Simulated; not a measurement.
trans-V(NH3)2(ox)2 (C₄H₆N₂O₈V). The state is a doublet with charge 0. Geometry r2SCAN-D4/def2-SVP; atoms count from 1.

Cartesian coordinates in Å:
```
C 0.981 -2.345 -1.172
C 0.929 -2.614 0.382
C -0.979 2.349 1.168
C -0.932 2.609 -0.388
N -1.996 -0.740 -0.197
N 1.997 0.741 0.204
O 0.551 -1.111 -1.415
O 1.358 -3.155 -1.970
O 1.266 -3.648 0.886
O 0.459 -1.533 0.996
O -0.539 1.118 1.416
O -1.358 3.160 1.963
O -1.271 3.641 -0.895
O -0.468 1.524 -0.999
V 0.001 -0.001 0.003
H -2.701 -0.012 -0.065
H -2.179 -1.473 0.494
H -2.138 -1.139 -1.128
H 2.172 1.486 -0.475
H 2.704 0.018 0.051
H 2.145 1.124 1.141
```

Single mean-field runs in def2-TZVP are fitted with def2-universal-jkfit.

Q: Estimate the Mulliken populations from the PBE0/def2-TZVP orbitals of the program.

A: 
```csv
atom,charge (e),spin (α − β),d electrons
C1,0.25,0.00,–
C2,0.25,0.00,–
C3,0.25,0.00,–
C4,0.25,0.00,–
N5,-0.54,-0.03,–
N6,-0.54,-0.03,–
O7,-0.35,-0.02,–
O8,-0.24,0.00,–
O9,-0.24,0.00,–
O10,-0.35,-0.02,–
O11,-0.35,-0.02,–
O12,-0.24,0.00,–
O13,-0.24,0.00,–
O14,-0.35,-0.02,–
V15,0.70,1.13,3.17
H16,0.29,0.00,–
H17,0.30,0.00,–
H18,0.30,0.00,–
H19,0.30,0.00,–
H20,0.29,0.00,–
H21,0.30,0.00,–
```
Mulliken values depend strongly on the basis.

Q: Where does the spin sit?

A: Summed by element: C 0.00, N -0.05, O -0.09, V 1.13, H 0.01, of 1 unpaired in all. Largest on single atoms: V15 1.13, N6 -0.03, N5 -0.03.

Q: And the Mayer bond orders between heavy atoms (over 0.3)?

A: N5–V15 0.51 (2.14 Å); N6–V15 0.51 (2.14 Å); O7–V15 0.86 (1.88 Å); O10–V15 0.86 (1.88 Å); O11–V15 0.86 (1.88 Å); O14–V15 0.85 (1.88 Å); C1–C2 0.86 (1.58 Å); C1–O7 1.17 (1.33 Å); C1–O8 2.12 (1.20 Å); C2–O9 2.12 (1.20 Å); C2–O10 1.17 (1.33 Å); C3–C4 0.86 (1.58 Å); C3–O11 1.17 (1.33 Å); C3–O12 2.12 (1.20 Å); C4–O13 2.12 (1.20 Å); C4–O14 1.17 (1.33 Å).
